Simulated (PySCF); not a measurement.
## Radial density of Cf⁶⁹⁺ (californium, charge +69)

M06, [Ar] 3d10 4s1, 2S determinant. Computed with PySCF 2.14 in an uncontracted even-tempered set (17 s from 12 bohr⁻², ratio 2.5; 11 p from 16 bohr⁻², ratio 2.5; 7 d from 28 bohr⁻², ratio 2.5; 4 f from 69 bohr⁻², ratio 2.7; 4 g from 100 bohr⁻², ratio 2.7), with the non-relativistic Hamiltonian (point nucleus).

```tsv
r (bohr)	4πr²ρ (e/bohr)	4πr²(ρα − ρβ)
0.000242	0.4785	0.0021
0.000408	1.311	0.0058
0.000686	3.512	0.0155
0.00115	9.066	0.0400
0.00194	21.99	0.0962
0.00326	48.05	0.2057
0.00549	88.19	0.3510
0.00923	122.8	0.3720
0.0155	121.0	0.0850
0.0261	125.9	0.2206
0.0439	175.9	1.0128
0.0739	144.0	0.0009
0.124	153.0	2.0500
0.209	46.98	0.9961
0.352	4.558	3.9728
0.592	0.06661	0.0665
```

A non-relativistic calculation at this Z misses sizeable relativistic shifts. Spin-orbit coupling, which splits the p, d and f shells strongly at this Z, is absent.
